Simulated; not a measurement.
Relaxation path of C3H4O (drawn as [C]=COC). Level of theory: PBE0-D3(BJ)/def2-TZVP, restricted.

```xyz
8

C     -1.3467    -0.1585    -0.0702
O     -0.0711    -0.6197    -0.3870
C      1.0937     0.0805     0.0267
C     -2.4097    -0.8366    -0.4723
H     -1.4797     0.7508     0.5029
H      1.9925    -0.4614    -0.3326
H      1.0938     1.1047    -0.4029
H      1.1272     0.1401     1.1353
```
Charge 0, spin multiplicity 1.

Energy above the end point at the optimiser's evaluations (trial steps that it rejected included):

(evaluation, kcal/mol): (1, 58.29); (2, 55.35); (3, 54.36); (4, 53.17); (5, 52.14); (7, 50.27); (8, 50.64); (9, 48.69); (10, 47.16); (11, 44.69); (12, 37.18); (13, 28.01); (14, 17.46); (15, 11.34); (16, 9.59); (18, 0.24); (19, 0.23); (20, 0.00); (21, 0.00); (22, 0.00)

Distances along the way (Å):

| evaluation | C1–H5 | C4–H5 |
|---|---|---|
| 1 | 1.08 | 2.08 |
| 5 | 1.11 | 1.81 |
| 9 | 1.26 | 1.36 |
| 13 | 1.96 | 1.08 |
| 17 | 2.26 | 1.07 |
| 22 | 2.26 | 1.06 |

Outcome: it rearranges (lost C1–H5; formed C4–H5), SMILES C#COC; minimum (Cs). Another start of this set ends 46.3 kcal/mol lower at this level (CC=C=O; Cs).
